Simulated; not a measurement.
Reactions of `C=C[Si](C)(O)F`.

Gas-phase electronic energies from the program, PBE0-D4/def2-TZVP geometries. CCSD(T)/CBS adds triple-zeta CCSD(T) − MP2 to the extrapolated MP2 energy (def2 sets, frozen cores). This one scheme is used for every species. DFT in def2-TZVPP. B3LYP here is the variant with VWN-RPA as its local correlation; programs differ in this. One conformer a species, not always the lowest.

```tsv
reaction	CCSD(T)/CBS(def2) (eV)
`C=C[Si](C)(O)F` → `C=CC` + `O[Si]F`	1.96
`C=C[Si](C)(O)F` + H₂O → `C=C[Si](O)(O)F` + CH₄	-1.17
`C=C[Si](C)(O)F` + H₂ → `C[SiH](O)F` + `C=C`	?
`C=C[Si](C)(O)F` → `C/C([SiH3])=C(/O)F`	4.30
`C=C[Si](C)(O)F` → `C=C(F)O[SiH2]C`	3.00
`C=C[Si](C)(O)F` → `C=C[SiH](F)OC`	1.15
`C=C[Si](C)(O)F` + `BN` → `BN[Si](C)(O)F` + `C=C`	?
`C=C[Si](C)(O)F` + NH₃ → `C=C[Si](C)(N)O` + H–F	1.01
`C=C[Si](C)(O)F` + H₂ → `C=C[SiH](C)O` + H–F	1.50
`C=C[Si](C)(O)F` + HCl → `C=C[Si](C)(F)Cl` + H₂O	?
```

(1) Fill in the missing values. (Best estimate.)

Largest T1 diagnostic: 0.015, for `O[Si]F`.

Results:

(1) Computed: `C=C[Si](C)(O)F` + H₂ → `C[SiH](O)F` + `C=C`: -0.09 eV; `C=C[Si](C)(O)F` + `BN` → `BN[Si](C)(O)F` + `C=C`: -0.58 eV; `C=C[Si](C)(O)F` + HCl → `C=C[Si](C)(F)Cl` + H₂O: +0.02 eV.

Wall times of runs on species here: PBE0-D4/def2-TZVP relaxation (20 runs), 0.15 to 68 s each. They ran on 2 to 4 threads of AMD EPYC 7R13 or Arm Neoverse V1 (where recorded), plus one NVIDIA H100 GPU for 7 of the runs. Some shared hosts and GPUs; development build.
